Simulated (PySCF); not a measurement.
Species: (Et2Ga-mu-PH2)2, C8H24Ga2P2.
Bonds: Ga1–C2, Ga1–C4, Ga1–P6, Ga1–P12, C2–C3, C4–C5, P6–Ga7, Ga7–C8, Ga7–C10, Ga7–P12, C8–C9, C10–C11. Hydrogens: H13, H14 on C2; H15, H16, H17 on C3; H18, H19 on C4; H20, H21, H22 on C5; H23, H24 on P6; H25, H26 on C8; H27, H28, H29 on C9; H30, H31 on C10; H32, H33, H34 on C11; H35, H36 on P12.

Method used: PBE0-D3(BJ)/def2-SVP geometry optimisation, gas phase in PySCF.

Q: How far are the bound atoms from Ga1?

A: 4 atoms: C2 1.986 Å, C4 1.986 Å, P6 2.460 Å, P12 2.466 Å. The nearest atom not counted as bound is H18, at 2.54 Å (others tie with it).

Q: List the angles at Ga1.

A: 
```
     angle  degrees  distance of the outer atoms (Å)
 C2–Ga1–C4    127.2                             3.56
 C2–Ga1–P6    111.3                             3.68
C2–Ga1–P12    109.2                             3.64
C4–Ga1–P12    108.4                             3.62
 C4–Ga1–P6    108.4                             3.62
P6–Ga1–P12     83.6                             3.28
```

Q: Describe the arrangement about Ga1 in numbers.

A: Angles from 83.6° to 127.2°; τ4 = (360° − α − β)/141° = 0.86 with α and β the two widest (0 for a square, 1 for a tetrahedron).

Q: What are the other bond lengths?

A: C2–C3 and 3 like bonds 1.525 Å. (A selection.)

Q: Give some angles away from the centre.

A: Ga1–C2–C3 113.1°, Ga1–C4–C5 114.7°, Ga1–P6–Ga7 96.1°.

Q: What are the rotational constants (commonest isotopes, rigid rotor)?

A: A = 641.6, B = 282.6, C = 248.5 MHz: an asymmetric top.

Point group: C1 (no symmetry element, even within 0.4 Å). Charge 0, singlet. No frequency check.

One conformer stands for the species.

Time and hardware: the PBE0-D3(BJ)/def2-SVP geometry optimisation behind this (36 atoms in its input) took 23 min of wall time on 2 threads of Intel Xeon 6975P-C, with a peak memory of 4 GiB. The host was shared with other jobs, which can slow a run.
